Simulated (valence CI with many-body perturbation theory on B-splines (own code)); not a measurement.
## Bh101+: electric-dipole lines

Calculated by valence CI with perturbative core correlation (CI+MBPT): four valence electrons over a frozen Dirac-Fock core [He], radial functions for each j: 11 s, 11 p, 9 d, 7 f, 5 g, 2 h, 1 i, with the one-electron correlation potential Σ1 (screened to all orders), the two-electron term Σ2, the three-electron term Σ3, Breit, model QED; selected single and double excitations, second order for the rest (own B-spline code, finite nucleus).

No measured spectrum was set against this ion. As an estimate, large intervals hold to a few tenths of a per cent, small ones and those within an open d or f shell to about a per cent. Among the levels kept, up to 280 cm⁻¹ of a level comes from second order outside the variational space, and about a tenth of that is noise between levels of different J, which matters for small intervals.

Lines 151 to 200 of 235 in falling wavelength, among levels below 35743 eV, chosen from the strongest by gf and those to the six lowest levels. Wavelengths and rates use the calculated energies. Electric multipoles are in the length gauge, E1 and E2 with the static RPA response of the core. Weak lines are less certain than strong ones. Lines between different terms over intervals too small for the method are left out, as are lines whose strength nearly cancels. The highest levels of a list are the least certain.

Levels are named by their leading jj configuration (3d3/2^4 stands for four electrons in 3d with j = 3/2), which in mixed levels can hold well under half, so a name can repeat and another be missing. Letters in brackets count levels of one name in rising energy.

| λ vac (nm) | Upper | Lower | A (s⁻¹) | S (a.u.) with core polarisation | S without |
| --- | --- | --- | --- | --- | --- |
| 0.1294 | (2p1/2 2p3/2^3) J=2 | (2s 2p1/2 2p3/2^2) J=2 [a] | 2.61e+12 | 1.40e-05 | 1.40e-05 |
| 0.1263 | (2s 2p1/2^2 3p1/2) J=1 | (2s^2 2p3/2^2) J=2 | 2.36e+08 | 7.03e-10 | 7.02e-10 |
| 0.1033 | (2s^2 2p1/2 3d3/2) J=2 | (2s^2 2p3/2^2) J=2 | 1.70e+10 | 4.62e-08 | 4.63e-08 |
| 0.1031 | (2s^2 2p1/2 3d3/2) J=1 | (2s^2 2p3/2^2) J=2 | 2.21e+07 | 3.58e-11 | 3.61e-11 |
| 0.09985 | (2s 2p1/2^2 3p3/2) J=2 | (2s^2 2p3/2^2) J=2 | 7.96e+06 | 1.96e-11 | 1.95e-11 |
| 0.09972 | (2s 2p1/2^2 3p3/2) J=1 | (2s^2 2p3/2^2) J=2 | 1.98e+09 | 2.91e-09 | 2.90e-09 |
| 0.09868 | (2s^2 2p1/2 3d5/2) J=3 | (2s^2 2p3/2^2) J=2 | 2.56e+08 | 8.50e-10 | 8.45e-10 |
| 0.09867 | (2s^2 2p1/2 3d5/2) J=2 | (2s^2 2p3/2^2) J=2 | 3.67e+09 | 8.70e-09 | 8.71e-09 |
| 0.07129 | (2s^2 2p1/2 3p1/2) J=1 | (2s 2p1/2^2 2p3/2) J=1 | 4.95e+11 | 2.66e-07 | 2.66e-07 |
| 0.07085 | (2s^2 2p1/2 3p1/2) J=0 | (2s 2p1/2^2 2p3/2) J=1 | 2.88e+13 | 5.05e-06 | 5.05e-06 |
| 0.07069 | (2s^2 2p3/2 3p1/2) J=2 | (2s 2p1/2 2p3/2^2) J=1 [b] | 2.25e+12 | 1.96e-06 | 1.96e-06 |
| 0.07067 | (2s^2 2p1/2 3p1/2) J=1 | (2s 2p1/2^2 2p3/2) J=2 | 9.04e+11 | 4.72e-07 | 4.72e-07 |
| 0.07066 | (2s^2 2p3/2 3p1/2) J=2 | (2s 2p1/2 2p3/2^2) J=2 [b] | 8.73e+12 | 7.60e-06 | 7.59e-06 |
| 0.07066 | (2s^2 2p3/2 3p1/2) J=1 | (2s 2p1/2 2p3/2^2) J=1 [a] | 7.51e+12 | 3.92e-06 | 3.92e-06 |
| 0.07065 | (2s^2 2p3/2 3p1/2) J=1 | (2s 2p1/2 2p3/2^2) J=2 [b] | 4.21e+12 | 2.20e-06 | 2.20e-06 |
| 0.07051 | (2s^2 2p3/2 3p1/2) J=1 | (2s 2p1/2 2p3/2^2) J=0 | 7.87e+12 | 4.09e-06 | 4.08e-06 |
| 0.06996 | (2s^2 2p3/2 3p1/2) J=2 | (2s 2p1/2 2p3/2^2) J=3 | 4.52e+12 | 3.82e-06 | 3.82e-06 |
| 0.06980 | (2s^2 2p3/2 3p1/2) J=2 | (2s 2p1/2 2p3/2^2) J=2 [a] | 3.13e+12 | 2.63e-06 | 2.63e-06 |
| 0.06979 | (2s 2p1/2^2 3s) J=1 | (2s 2p1/2^2 2p3/2) J=1 | 2.81e+14 | 1.42e-04 | 1.42e-04 |
| 0.06979 | (2s^2 2p3/2 3p1/2) J=1 | (2s 2p1/2 2p3/2^2) J=2 [a] | 1.59e+13 | 8.02e-06 | 8.02e-06 |
| 0.06948 | (2s 2p1/2^2 3s) J=0 | (2s 2p1/2^2 2p3/2) J=1 | 1.65e+15 | 2.73e-04 | 2.73e-04 |
| 0.06929 | (2s^2 2p3/2 3s) J=1 | (2s^2 2p3/2^2) J=0 | 5.79e+14 | 2.85e-04 | 2.85e-04 |
| 0.06919 | (2s 2p1/2^2 3s) J=1 | (2s 2p1/2^2 2p3/2) J=2 | 1.45e+15 | 7.13e-04 | 7.12e-04 |
| 0.06912 | (2s^2 2p1/2 3s) J=1 | (2s^2 2p1/2 2p3/2) J=2 | 1.44e+15 | 7.03e-04 | 7.03e-04 |
| 0.06908 | (2s^2 2p1/2 3s) J=0 | (2s^2 2p1/2 2p3/2) J=1 | 1.73e+15 | 2.82e-04 | 2.82e-04 |
| 0.06907 | (2s^2 2p1/2 3s) J=1 | (2s^2 2p1/2 2p3/2) J=1 | 2.86e+14 | 1.40e-04 | 1.40e-04 |
| 0.06892 | (2s^2 2p3/2 3s) J=2 | (2s^2 2p3/2^2) J=2 | 8.73e+14 | 7.05e-04 | 7.05e-04 |
| 0.06886 | (2s^2 2p3/2 3s) J=1 | (2s^2 2p3/2^2) J=2 | 1.45e+15 | 6.99e-04 | 6.99e-04 |
| 0.06852 | (2p1/2 2p3/2^3) J=1 | (2s 2p1/2^2 2p3/2) J=1 | 6.73e+11 | 3.20e-07 | 3.21e-07 |
| 0.06847 | (2p1/2 2p3/2^3) J=2 | (2s 2p1/2^2 2p3/2) J=1 | 5.90e+10 | 4.68e-08 | 4.68e-08 |
| 0.06844 | (2s^2 2p1/2 4s) J=1 | (2s^2 2p3/2^2) J=2 | 3.52e+12 | 1.67e-06 | 1.67e-06 |
| 0.06832 | (2s 2p3/2^3) J=2 | (2s^2 2p1/2 2p3/2) J=2 | 1.00e+11 | 7.88e-08 | 7.89e-08 |
| 0.06832 | (2s 2p1/2 2p3/2^2) J=1 [a] | (2s^2 2p1/2^2) J=0 | 5.05e+11 | 2.38e-07 | 2.39e-07 |
| 0.06829 | (2s 2p1/2 2p3/2^2) J=1 [b] | (2s^2 2p1/2^2) J=0 | 3.82e+10 | 1.80e-08 | 1.80e-08 |
| 0.06828 | (2s 2p3/2^3) J=2 | (2s^2 2p1/2 2p3/2) J=1 | 6.25e+10 | 4.91e-08 | 4.92e-08 |
| 0.06794 | (2p1/2 2p3/2^3) J=1 | (2s 2p1/2^2 2p3/2) J=2 | 7.76e+10 | 3.60e-08 | 3.61e-08 |
| 0.06790 | (2p1/2 2p3/2^3) J=2 | (2s 2p1/2^2 2p3/2) J=2 | 1.02e+11 | 7.91e-08 | 7.91e-08 |
| 0.06775 | (2s 2p3/2^3) J=1 | (2s^2 2p1/2 2p3/2) J=2 | 8.44e+10 | 3.88e-08 | 3.89e-08 |
| 0.06771 | (2s 2p3/2^3) J=1 | (2s^2 2p1/2 2p3/2) J=1 | 6.76e+11 | 3.11e-07 | 3.11e-07 |
| 0.06657 | (2s 2p1/2^2 3p1/2) J=1 | (2s^2 2p1/2 2p3/2) J=2 | 8.48e+11 | 3.70e-07 | 3.70e-07 |
| 0.06653 | (2s 2p1/2^2 3p1/2) J=1 | (2s^2 2p1/2 2p3/2) J=1 | 2.65e+11 | 1.16e-07 | 1.15e-07 |
| 0.06651 | (2s 2p1/2^2 3p1/2) J=0 | (2s^2 2p1/2 2p3/2) J=1 | 7.41e+12 | 1.08e-06 | 1.07e-06 |
| 0.06197 | (2s^2 2p1/2 3p3/2) J=2 | (2s 2p1/2^2 2p3/2) J=1 | 7.93e+11 | 4.66e-07 | 4.66e-07 |
| 0.06196 | (2s^2 2p1/2 3p3/2) J=1 | (2s 2p1/2^2 2p3/2) J=1 | 1.98e+11 | 6.98e-08 | 6.98e-08 |
| 0.06150 | (2s^2 2p1/2 3p3/2) J=2 | (2s 2p1/2^2 2p3/2) J=2 | 1.53e+11 | 8.76e-08 | 8.75e-08 |
| 0.06149 | (2s^2 2p1/2 3p3/2) J=1 | (2s 2p1/2^2 2p3/2) J=2 | 6.90e+10 | 2.37e-08 | 2.37e-08 |
| 0.06008 | (2s 2p1/2^2 3d3/2) J=1 | (2s 2p1/2^2 2p3/2) J=1 | 9.47e+14 | 3.04e-04 | 3.04e-04 |
| 0.06007 | (2s 2p1/2^2 3d3/2) J=2 | (2s 2p1/2^2 2p3/2) J=1 | 8.88e+13 | 4.75e-05 | 4.75e-05 |
| 0.05964 | (2s 2p1/2^2 3d3/2) J=1 | (2s 2p1/2^2 2p3/2) J=2 | 1.99e+14 | 6.24e-05 | 6.24e-05 |
| 0.05963 | (2s 2p1/2^2 3d3/2) J=2 | (2s 2p1/2^2 2p3/2) J=2 | 1.12e+15 | 5.86e-04 | 5.86e-04 |

Time and hardware: the calculation behind this took 2.7 min on one thread of Arm Neoverse V2. The host was shared with other jobs, which can slow a run.
